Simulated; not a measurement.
The numbers below are computed, except where a source is named.
Ac LVI, configuration [Ar] 3d10 4s2 4p4 (the NIST ground configuration).

Code: a radial shooting solver on a logarithmic mesh with Libxc functionals. Model: scalar-relativistic Kohn-Sham, r2SCAN, spin-polarised, spherical densities, finite nucleus; open shells are filled with parallel spins first (spin-orbit coupling, left out, can overturn this in heavy ions); meta-GGA in the generalised Kohn-Sham scheme; Fermi nuclear charge, rms radius 5.6697 fm.

Energy parts (hartree):
part                       energy
total                 -23327.4095
kinetic                27407.8467
electron-nucleus      -54554.9680
Hartree                 4141.9131
exchange-correlation    -322.2013

Orbitals (lengths in bohr, moments of r in powers of bohr; <r^-3> diverges for s and p1/2; r(max) is where P^2 peaks):
| orbital | occ. | eigenvalue (hartree) | <r^-3> | r(max) |
|---|---|---|---|---|
| 1s up | 1 | -4050.280 | - | 0.008616 |
| 1s down | 1 | -4050.118 | - | 0.008615 |
| 2s up | 1 | -840.7917 | - | 0.05075 |
| 2s down | 1 | -840.7537 | - | 0.05075 |
| 2p up | 3 | -724.5265 | 41460 | 0.04298 |
| 2p down | 3 | -724.4277 | 41450 | 0.04299 |
| 3s up | 1 | -289.8625 | - | 0.1423 |
| 3s down | 1 | -289.7781 | - | 0.1423 |
| 3p up | 3 | -256.8557 | 10350 | 0.1438 |
| 3p down | 3 | -256.7489 | 10350 | 0.1439 |
| 3d up | 5 | -227.7799 | 1187 | 0.1171 |
| 3d down | 5 | -227.6676 | 1187 | 0.1171 |
| 4s up | 1 | -139.4593 | - | 0.3010 |
| 4s down | 1 | -138.8867 | - | 0.3009 |
| 4p up | 3 | -127.0893 | 3559 | 0.3137 |
| 4p down | 1 | -126.5262 | 3559 | 0.3136 |

The highest occupied level is 4p down at -3443.0 eV. The density falls to 0.001 e/bohr^3 at r = 0.81 bohr. For comparison, the ionisation energy in NIST's Atomic Spectra Database is 3409 eV (theoretical). In exact Kohn-Sham theory the highest level is minus the ionisation energy, but local and semilocal functionals leave it too shallow, through self-interaction and a potential that decays too fast; potentials with the right tail come closer. The electron density at the nucleus is 5.315e+06 e/bohr^3 (large components only). The spin density at the nucleus is -5.9 e/bohr^3 (1s -116.6, 2s 54.2, 3s 79.8, 4s -23.4). Spin moment in Bohr magnetons: 2. Summed over all electrons, <r^2> = 1.144 bohr^2, which gives a Langevin (diamagnetic) susceptibility term of -0.906 x 10^-6 cm^3/mol.

Run time: the run behind this took 0.14 s on one thread (processor not recorded).
